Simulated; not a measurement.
BMe2(SiH3) (C2H9BSi), 13 atoms. Hardware: 4 threads of Arm Neoverse V2 on a shared host.

How many basis functions does each of these runs have, and roughly what does it cost? PBE-D4/def2-TZVPD, charge 0 singlet, energy, from earlier orbitals; revPBE-D4/def2-TZVP, charge 0 singlet, energy, from earlier orbitals; B3LYP-D4/6-31G, charge 0 singlet, energy; PBE0-D4/def2-TZVP, charge 1 doublet at the geometry of the charge 0 singlet, energy, from earlier orbitals; PBE0-D4/def2-SVP, charge 1 doublet at the geometry of the charge 0 singlet, energy with a search over starts; HF/6-31G, charge 0 singlet, energy; PBE0-D4/def2-SVP, charge -1 doublet at the geometry of the charge 0 singlet, energy with a search over starts; PBE0-D4/def2-TZVP, charge 0 triplet at the geometry of the charge 0 singlet, energy; r2SCAN-D4/def2-TZVPD, charge -1 doublet at the geometry of the charge 0 singlet, energy, from earlier orbitals; PBE0-D4/def2-SVP, charge 0 singlet, energy with a search over starts; PBE-D4/def2-SVP, charge 0 singlet, energy, from earlier orbitals; PBE0-D4/def2-TZVPD, charge -1 doublet at the geometry of the charge 0 singlet, energy, from earlier orbitals.

Other jobs shared the machine, so times can vary by a factor of up to 3. A dash marks memory too small to be measured apart from the calling script's.

```
                                                                                                           run  functions  fitting or Cholesky vectors  wall time  peak host memory (GiB)
                                                                            HF/6-31G, charge 0 singlet, energy         58                          808      0.2 s                       –
                                                                      B3LYP-D4/6-31G, charge 0 singlet, energy         58                          808      0.6 s                       –
                                              PBE-D4/def2-SVP, charge 0 singlet, energy, from earlier orbitals        105                         1188      0.7 s                       –
                                          PBE0-D4/def2-SVP, charge 0 singlet, energy with a search over starts        105                         1188      1.1 s                       –
                                          revPBE-D4/def2-TZVP, charge 0 singlet, energy, from earlier orbitals        184                         1177      1.1 s                       –
 PBE0-D4/def2-SVP, charge -1 doublet at the geometry of the charge 0 singlet, energy with a search over starts        105                         1188      1.4 s                       –
  PBE0-D4/def2-SVP, charge 1 doublet at the geometry of the charge 0 singlet, energy with a search over starts        105                         1188      1.6 s                       –
                                            PBE-D4/def2-TZVPD, charge 0 singlet, energy, from earlier orbitals        235                         1247      1.8 s                       –
    PBE0-D4/def2-TZVP, charge 1 doublet at the geometry of the charge 0 singlet, energy, from earlier orbitals        184                         1193      2.5 s                       –
                           PBE0-D4/def2-TZVP, charge 0 triplet at the geometry of the charge 0 singlet, energy        184                         1193      2.8 s                       –
  PBE0-D4/def2-TZVPD, charge -1 doublet at the geometry of the charge 0 singlet, energy, from earlier orbitals        235                         1268      5.5 s                    0.73
r2SCAN-D4/def2-TZVPD, charge -1 doublet at the geometry of the charge 0 singlet, energy, from earlier orbitals        235                         1247      6.5 s                       –
```
